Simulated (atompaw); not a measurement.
# PBE PAW (atompaw) dataset for Np, scalar-relativistic all-electron reference.

Np, PAW, made with atompaw 4.2.0.5 (PBE, scalar-relativistic). Core [Rn], reference 5f5 6d0 7s2 7p0. Waves: 7s (bound): rc 3.00 bohr; 7s channel at 2.15 Ry: rc 3.00 bohr; 7p (bound, empty): rc 3.00 bohr; 7p channel at 3.55 Ry: rc 3.00 bohr; 6d (bound, empty): rc 3.00 bohr; 6d channel at 2.55 Ry: rc 3.00 bohr; 5f (bound): rc 3.00 bohr; 5f channel at 1 Ry: rc 1.40 bohr. Local part: bessel scheme, radius 2.50 bohr. Core correction: smooth core density matched at 1.38 bohr. Augmentation charge: besselshape compensation charge, radius 2.25 bohr; PAW radius 3.00 bohr; waves and projectors: custom rrkj gramschmidtortho.

* Cutoffs needed: 15 Ry and 18 Ry (the cutoffs (Ry, on a coarse ladder) from which the occupation-weighted sum of valence levels, in a spherical-Bessel basis at the reference potential, stays within 10 and 1 mRy of its value at 400 Ry)
* Ghost test: ghost states, extra bound levels that the all-electron valence spectrum of the same l lacks: p at -20.9 eV, s at -5.7 eV; a true bound ghost makes a file unfit for plane-wave use (spherical-Bessel basis up to 400 Ry, 20 bohr box)
* Lowest eigenvalue of the overlap operator: 0.08 (p channel)
* Overlap eigenvalues printed by atompaw (projector basis): 0.0148, 0.0269, 1.17, 1.82, 2.97, 9.79, 13.7, 41.9
* Share of each valence orbital outside the PAW sphere: 7s 79 %, 7p 96 %, 6d 57 %, 5f 6 %

Timing: the atompaw run behind this took 46 s of wall time on one thread (processor not recorded).
